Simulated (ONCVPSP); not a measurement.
**Building the ONCV potential for Cr (Z = 24) (LDA (Perdew-Wang 92), fully relativistic).**

* Element: Cr (Z = 24)
* Generator: ONCVPSP 4.0.1
* Type: optimised norm-conserving Vanderbilt (ONCV)
* Functional: LDA (Perdew-Wang 92)
* Relativity: fully relativistic
* Frozen core: [Ne] 3s2
* Valence charge: 12
* Reference configuration: 3p6 3d4 4s2
* Partial waves: 4s: rc 2.15 bohr, ncon 4, nbas 9, qcut 2.6 1/bohr, 1 projector; 3p: rc 0.90 bohr, ncon 3, nbas 6, qcut 8.1 1/bohr, 1 projector; 3d: rc 1.10 bohr, ncon 4, nbas 9, qcut 14.8 1/bohr, 3 projectors, debl 0.5 Ha
* Local potential: polynomial inside 0.80 bohr (lpopt 5, dvloc0 4 Ha)
* Core correction: Teter function fitted to the true core (icmod 2), fcfact 0.25

Open shells are filled in proportion to 2j + 1.

All-electron outer shells of the reference configuration (LDA (PZ), scalar-relativistic, ld1.x):

```json
{"shell": "3s", "level (eV)": "-77.52", "outermost node (bohr)": "0.36", "outermost maximum (bohr)": "0.78"}
{"shell": "3p", "level (eV)": "-49.17", "outermost node (bohr)": "0.33", "outermost maximum (bohr)": "0.80"}
{"shell": "3d", "level (eV)": "-6.22", "outermost node (bohr)": "–", "outermost maximum (bohr)": "0.82"}
{"shell": "4s", "level (eV)": "-5.08", "outermost node (bohr)": "1.11", "outermost maximum (bohr)": "2.61"}
```

What the tests gave:

```json
{
 "Cutoffs needed": "76 Ha and 131 Ha (the cutoffs (Ha) at which the residual kinetic energy of the hardest occupied pseudo-wave falls to 1 and 0.1 mHa per electron)",
 "Ghost test": "ghosts flagged at negative energy: s at -181.6 eV; no localised positive-energy state flagged; a true bound ghost makes a file unfit for plane-wave use",
 "Configuration tests": "1 of 4 tests not solved or not reliable",
 "rms error of d²Exc/dni dnj": "9.63 mHa without and 6.10 mHa with the model core"
}
```

Generation and tests took about 7.1 s on one core of a shared server CPU.
